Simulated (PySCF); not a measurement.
CCl$_{2}$F (SMILES F[C](Cl)Cl), doublet, geometry from GFN2-xTB.

Here is a job for PySCF.
```python
from pyscf import gto, scf, cc

mol = gto.M(
    atom='''
F    -0.043186    1.608710   -0.072319
C    -0.016352    0.319644    0.304944
Cl    1.478011   -0.441349    0.000952
Cl   -1.449376   -0.523137   -0.070293
''',
    basis='6-31g',
    charge=0,
    spin=1,
    verbose=4,
)

mf = scf.UHF(mol)
mf.kernel()

mycc = cc.CCSD(mf)
mycc.diis_space = 10
mycc.kernel()
et = mycc.ccsd_t()
print('E(CCSD(T)) = %.10f' % (mycc.e_tot + et))
```

Q: What does this run give for the MP2 correlation energy, number of basis functions?

A: 
```json
{
  "MP2 correlation energy": "-0.2861 Eh",
  "number_of_basis_functions": "44"
}
```

These values belong to the state on which the SCF converged, which isn't shown to be the lowest.
